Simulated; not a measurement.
Q: These are the eigenvalues of the occupied orbitals of an atom or ion with whole-number occupations (hartree). All-electron calculation, scalar-relativistic Kohn-Sham, LB94 model potential, spin-polarised, spherical densities, finite nucleus; Fermi nuclear charge, rms radius of each element as measured or else 0.836 A^(1/3) + 0.57 fm. Program: a radial shooting solver on a logarithmic mesh with Libxc functionals.

orbital  eigenvalue
1s down   -4997.683
1s up     -4997.681
2s up     -1059.661
2s down   -1059.644
2p up     -887.6681
2p down   -887.6537
3s up     -363.9368
3s down   -363.9231
3p up     -316.3298
3p down   -316.3213
3d up     -279.5322
3d down   -279.4986
4s up     -173.0767
4s down   -172.9957
4p up     -155.5864
4p down   -155.4929
4d up     -141.0290

Which element is it, and in what charge state? The configuration may be excited. Open shells, if any, are filled with parallel spins first.

A: Z = 97, berkelium, charge +60: Bk60+ in [Kr] 4d1. The list shows which subshells hold electrons but not how many an open one holds; the 1s level, -4997.7 hartree, gives Z - s = 100.0 by -(Z - s)^2/2, which with screening and relativity narrows Z to a few neighbours, and the depths of the outer levels then fix element, charge and occupations together.

The run behind this took 0.23 s of wall time on one thread (processor not recorded).
